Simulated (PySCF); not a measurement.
A mixed set of molecules.

All values: CAM-B3LYP/def2-SVPD (PySCF) at PBE0-D3(BJ)/def2-SVP geometries, gas phase, one conformer each. Core orbitals are frozen in the response; Δα² is half the sum of the squared differences of the principal polarisabilities. The calculation is non-relativistic, for germanium, arsenic and bromine too.

(1) Rank by polarisability anisotropy Δα, lowest first.
A. `[CH3:1][C@@H:2]1[CH2:3][GeH2:4][CH2:5][C@@H:6]([F:7])[CH2:8]1` with C1–C2–C3–Ge4 -179°, C2–C3–Ge4–C5 44°, C3–Ge4–C5–C6 -43°, Ge4–C5–C6–F7 -64°
B. `[O:1]=[PH:2]([CH:3]1[CH2:4][CH2:5][CH2:6][CH2:7][CH2:8]1)[CH:9]1[CH2:10][CH2:11][CH2:12][CH2:13][CH2:14]1` with O1–P2–C3–C4 64°, O1–P2–C9–C10 -38°, P2–C3–C4–C5 -175°, C3–C4–C5–C6 55°, C4–C5–C6–C7 -56°, C5–C6–C7–C8 55°
C. `[CH3][Ge@@H]([GeH3])[Br]`
D. `[CH:1]#[C:2]/[C:3](=[CH:4]\[O:5][CH3:6])[O:7][CH:8]([F:9])[F:10]` with C3–C4–O5–C6 1°, C2–C3–O7–C8 -73°, C3–O7–C8–F9 169°
E. `FC1(F)CC12CCC2`
F. `[CH3:1][C:2]([CH3:3])([CH3:4])[S:5][Si:6]([CH3:7])([CH3:8])[Si:9]([CH3:10])([CH3:11])[Cl:12]` with C2–S5–Si6–C7 -52°, S5–Si6–Si9–C10 -66°

(2) Rank by HOMO–LUMO gap, highest first.
A. `O=CC1CC[AsH]CC1`
B. `CC(C)(C)S[Si](C)(C)[Si](C)(C)Cl`
C. `C#C/C(=C\OC)OC(F)F`
D. `C[C@@]1([GeH3])CC[C@@H](F)C1`
E. `C[C@@H]1[CH2][GeH2][CH2][C@@H](F)C1`
F. `O=[PH](C1CCCCC1)C1CCCCC1`

Answers

(1) E (1.76 Å³), A (3.07 Å³), C (3.81 Å³), D (5.97 Å³), B (6.94 Å³), F (7.62 Å³).

(2) E (10.26 eV), D (10.08 eV), F (9.74 eV), B (8.83 eV), A (8.59 eV), C (8.09 eV).

All values together:

```tsv
SMILES	formula	μ (D)	HOMO (eV)	LUMO (eV)	α (Å³)	Δα (Å³)	electrons	α per electron (Å³)	ΔSCF removal energy (eV)
C#C/C(=C\OC)OC(F)F	C6H6F2O2	3.90	-7.95	0.14	12.39	5.97	76	0.163	–
[CH3][Ge@@H]([GeH3])[Br]	CH7BrGe2	2.50	-8.92	0.24	14.95	3.81	112	0.134	–
O=[PH](C1CCCCC1)C1CCCCC1	C12H23OP	4.16	-8.65	1.08	23.73	6.94	118	0.201	–
C[C@@H]1[CH2][GeH2][CH2][C@@H](F)C1	C6H13FGe	1.92	-9.16	1.10	14.78	3.07	90	0.164	9.81
CC(C)(C)S[Si](C)(C)[Si](C)(C)Cl	C8H21ClSSi2	2.59	-7.99	0.83	27.76	7.62	130	0.214	–
C[C@@]1([GeH3])CC[C@@H](F)C1	C6H13FGe	1.36	-9.19	0.89	14.85	1.97	90	0.165	9.80
FC1(F)CC12CCC2	C6H8F2	2.45	-9.34	1.33	10.05	1.76	62	0.162	–
[F][Cu]<-[n]1ccccc1	C5H5CuFN	10.21	-7.76	-1.18	12.44	7.19	80	0.156	–
O=CC1CC[AsH]CC1	C6H11AsO	2.84	-8.24	0.35	15.06	4.33	88	0.171	9.06
```

Conformers: `[CH:1]#[C:2]/[C:3](=[CH:4]\[O:5][CH3:6])[O:7][CH:8]([F:9])[F:10]` with C3–C4–O5–C6 1°, C2–C3–O7–C8 -73°, C3–O7–C8–F9 169°; `[O:1]=[PH:2]([CH:3]1[CH2:4][CH2:5][CH2:6][CH2:7][CH2:8]1)[CH:9]1[CH2:10][CH2:11][CH2:12][CH2:13][CH2:14]1` with O1–P2–C3–C4 64°, O1–P2–C9–C10 -38°, P2–C3–C4–C5 -175°, C3–C4–C5–C6 55°, C4–C5–C6–C7 -56°, C5–C6–C7–C8 55°; `[CH3:1][C@@H:2]1[CH2:3][GeH2:4][CH2:5][C@@H:6]([F:7])[CH2:8]1` with C1–C2–C3–Ge4 -179°, C2–C3–Ge4–C5 44°, C3–Ge4–C5–C6 -43°, Ge4–C5–C6–F7 -64°; `[CH3:1][C:2]([CH3:3])([CH3:4])[S:5][Si:6]([CH3:7])([CH3:8])[Si:9]([CH3:10])([CH3:11])[Cl:12]` with C2–S5–Si6–C7 -52°, S5–Si6–Si9–C10 -66°; `[CH3:1][C@@:2]1([GeH3:3])[CH2:4][CH2:5][C@@H:6]([F:7])[CH2:8]1` with C1–C2–C4–C5 161°, C2–C4–C5–C6 -36°, C4–C5–C6–F7 -100°, C5–C6–C8–C2 7°; `[F][Cu]<-[n]1ccccc1` (singlet state); `[O:1]=[CH:2][CH:3]1[CH2:4][CH2:5][AsH:6][CH2:7][CH2:8]1` with O1–C2–C3–C4 -3°, C2–C3–C4–C5 173°, C3–C4–C5–As6 64°, C4–C5–As6–C7 -57°, C5–As6–C7–C8 57°.

A dash marks a removal energy that wasn't run or isn't settled.

Problem. How closely does the mean polarisability follow the number of electrons in this set?

Solution. The correlation coefficient is 0.91; α per electron runs from 0.134 to 0.214 Å³.

Cost: 9 timed runs behind this (TDDFT CAM-B3LYP/def2-SVPD; inputs of 11 to 37 atoms) needed 84 s to 22 min of wall time each (median 6.6 min), on 1 to 2 threads of various AMD EPYC, Arm Neoverse and Intel Xeon processors (where recorded). Some hosts were shared, so the times are rough.
